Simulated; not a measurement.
Two members of one family (Same ligands, another metal), computed with an electronic-structure code in the gas phase; def2 core potentials for Au, no spin–orbit coupling. The two geometries come from different levels. Binding counts from free atoms in the multiplicity of their measured ground term, without zero-point energy. Names give formal oxidation states. A dash marks a value that wasn't run or was left out as unsound. The structures are stationary points that may keep the symmetry of their start. Remarks come from the PBE and PBE0 runs and from stability tests at other levels; not every state was tested. HOMO above LUMO (over both spins in singlets and doublets, within one spin in higher multiplets; at PBE or PBE0), or a gap under 0.15 eV within one spin, warns that the state may not be the lowest or that an electron is smeared out.

First: Cu(CO)(CN) (singlet, charge 0, PBE0-D4/def2-SVP geometry).

```xyz
5

Cu   -0.022    0.009    0.003
C    -1.814   -0.348   -0.223
O    -2.908   -0.579   -0.367
C     1.805    0.353    0.224
N     2.941    0.565    0.363
```

```
                level  HOMO (eV)  LUMO (eV)  gap (eV)  vertical IE (eV)  vertical triplet (eV)  binding per atom (eV)
LDA (SPW92)/def2-TZVP      -7.42      -4.31      3.11                 –                      –                   5.92
      PBE-D4/def2-SVP      -6.83      -3.82      3.02                 –                      –                   5.42
     PBE-D4/def2-TZVP      -7.17      -4.00      3.17             10.43                   3.98                   5.28
     PBE0-D4/def2-SVP      -8.31      -2.93      5.38                 –                      –                   5.04
    PBE0-D4/def2-TZVP      -8.55      -3.06      5.50             10.66                   3.84                   4.94
```

Metal–donor distances: 2 × C 1.84 to 1.87 Å.

Second: Au(CO)(CN) (singlet, charge 0, PBE-D4/def2-SVP geometry).

```csv
atom,x (Å),y (Å),z (Å)
Au1,0.016,-0.017,0.005
C2,1.367,-1.357,0.388
O3,2.165,-2.146,0.613
C4,-1.364,1.354,-0.387
N5,-2.184,2.166,-0.619
```

Estimate the same table for the second.


| level | HOMO (eV) | LUMO (eV) | gap (eV) | vertical IE (eV) | vertical triplet (eV) | binding per atom (eV) |
| --- | --- | --- | --- | --- | --- | --- |
| LDA (SPW92)/def2-TZVP | -8.02 | -4.25 | 3.77 | – | – | 5.96 |
| PBE-D4/def2-SVP | -7.57 | -3.85 | 3.73 | – | – | 5.30 |
| PBE-D4/def2-TZVP | -7.77 | -3.95 | 3.81 | 10.91 | 4.52 | 5.27 |
| PBE0-D4/def2-SVP | -8.83 | -2.99 | 5.84 | – | – | 4.96 |
| PBE0-D4/def2-TZVP | -8.92 | -3.05 | 5.88 | 11.14 | 4.72 | 4.95 |

Metal–donor distances: 2 × C 1.94 to 1.98 Å. Remarks: gap within one spin near zero at PBE or PBE0 (triplet).

Run times: 20 timed runs behind this (inputs of 5 atoms) took 0.55 to 40 s of wall time each (median 2.3 s), on 4 threads of AMD EPYC 7B13. Among them: PBE-D4/def2-SVP single point (2 runs), 0.55 to 0.6 s each; PBE0-D4/def2-SVP single point (2 runs), 0.65 to 0.85 s each; PBE-D4/def2-TZVP single point (6 runs), 0.9 to 40 s each; PBE-D4/def2-SVP relaxation, 4.7 s; PBE0-D4/def2-SVP relaxation, 5 s; PBE0-D4/def2-TZVP single point (6 runs), 1.6 to 25 s each. Launch command: `dft run in.yaml --threads 4 --pin off --events-out ev --progress --plain --max-ram 3916MiB`. This isn't a like-for-like benchmark. The hosts were shared, and the program was a development build.
